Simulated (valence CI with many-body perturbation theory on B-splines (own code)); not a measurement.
The numbers below are computed, except where a source is named.
# Basis-set convergence for Ts44+

Level of theory: valence CI with perturbative core correlation (CI+MBPT): five valence electrons over a frozen Dirac-Fock core [Xe] 4f14, a basis of 7 s, 7 p, 8 d, 6 f, 4 g, 1 h functions for each j, with the one-electron correlation potential Σ1 (screened to all orders), the two-electron term Σ2, the three-electron term Σ3, Breit, model QED; selected single and double excitations, second order for the rest, scaled by the run's own slope (own B-spline code, finite nucleus).

No measured spectrum was set against this ion. As an estimate, large intervals hold to a few tenths of a per cent, small ones and those within an open d or f shell to about a per cent. Among the levels kept, up to 270 cm⁻¹ of a level comes from second order outside the variational space, and about a tenth of that is noise between levels of different J, which matters for small intervals. The list stops below the first excitations out of the core. Only levels of the ground parity were solved; by the run's estimate the other parity begins above the list, which can be wrong where configurations are misplaced. The start configuration was taken from a lighter ion of the sequence.

The reference run has the lowest level (5d3/2^4 5d5/2) J=5/2 and an ionisation energy of 1714.05 eV. Its largest variational space holds 20000 state functions.

Levels are named by their leading jj configuration (3d3/2^4 stands for four electrons in 3d with j = 3/2), which in mixed levels can hold well under half, so a name can repeat and another be missing. Letters in brackets count levels of one name in rising energy.

Changed runs:
A. basis 6 s, 6 p, 5 d, 5 f, 1 g
B. basis 5 s, 5 p, 4 d, 4 f

Excitation energies of the reference run in cm⁻¹, and shifts in cm⁻¹:

```tsv
Level	Reference	A	B
(5d3/2^3 5d5/2^2) J=5/2 [a]	379144	-359	-879
(5d3/2^3 5d5/2^2) J=7/2 [a]	411002	-244	+161
(5d3/2^3 5d5/2^2) J=3/2 [a]	415697	-139	+145
(5d3/2^3 5d5/2^2) J=11/2	419220	-50	+310
(5d3/2^3 5d5/2^2) J=9/2	432255	-171	+763
(5d3/2^3 5d5/2^2) J=5/2 [b]	442413	-129	+1199
(5d3/2^3 5d5/2^2) J=7/2 [b]	453541	-102	+1319
(5d3/2^3 5d5/2^2) J=1/2	455047	-61	+1465
(5d3/2^3 5d5/2^2) J=3/2 [b]	505705	+152	+2212
(5d3/2^2 5d5/2^3) J=5/2 [a]	786188	-466	-991
(5d3/2^2 5d5/2^3) J=7/2 [a]	812609	-346	+3.9
(5d3/2^2 5d5/2^3) J=11/2	817887	-238	+42
Ionisation energy (eV)	1714.05	-0.09	-0.27
```

Time and hardware: 3 timed runs behind this needed 61 s to 2.7 min of wall time each, on one thread of Arm Neoverse V1. The hosts were shared, so the times are rough.
